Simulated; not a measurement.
Consider the ligand exchange at a Ge–C bond: `C=[CH][Ge]([F])([F])[F]` + HCl → `[F][Ge]([F])([F])[Cl]` + `C=C`.

Gas-phase electronic energies from the program, PBE0-D4/def2-TZVP geometries. CCSD(T)/CBS adds triple-zeta CCSD(T) − MP2 to the extrapolated MP2 energy (def2 sets, frozen cores). This one scheme is used for every species. Functionals use def2-TZVPP. For Ge outer-core shells are correlated without core-valence functions, which leaves a few kJ/mol of doubt a bond. Scalar relativity is left out up to krypton. One conformer a species, not always the lowest.

Is it downhill or uphill in electronic energy at CCSD(T)/CBS, and by how much? (Estimate.)

The calculation gave: Downhill: ΔE = -46.7 kJ/mol.

What do these levels give: BLYP-D4, B2PLYP, PBE0, HF/def2-SVP, MP2/def2-TZVPP, SCS-MP2/def2-TZVPP? (Best estimate.)

The calculation gave: BLYP-D4 -50.0, B2PLYP -54.1, PBE0 -53.5, HF/def2-SVP -55.2, MP2/def2-TZVPP -50.7, SCS-MP2/def2-TZVPP -52.1 kJ/mol.

Largest T1 diagnostic among the species: 0.013.

At CCSD(T), def2-SVP lies −5.9 kJ/mol from the extrapolated value and def2-TZVPP −2.2 kJ/mol. Leaving LDA and LC-ωPBE aside and taking each functional with its dispersion term where it has one, the values, not all of them listed here, spread over 10.5 kJ/mol, from B97M-V to PBE-D4. LDA lies +7.9 kJ/mol from PBE without D4. In def2-TZVPP, CCSD(T) changes the Hartree–Fock value by +15.2 kJ/mol (the triples alone add +0.7 kJ/mol) and MP2 changes it by +13.5 kJ/mol.

Wall times of runs on species here (2 to 9 atoms): BLYP-D4/def2-TZVPP single point (4 runs), 0.2 to 1.4 s each; LC-wPBE/def2-TZVPP single point (2 runs), 0.65 to 2.6 s each; B97M-V/def2-TZVPP single point (4 runs), 0.7 to 4.9 s each; PBE0-D4/def2-TZVP vibrational analysis (4 runs), 1.5 s to 2.1 min each. They ran on 2 to 4 threads of AMD EPYC 7R13 or Intel Xeon Platinum 8488C (where recorded). Some hosts were shared, so the times are rough. The program was a development build.
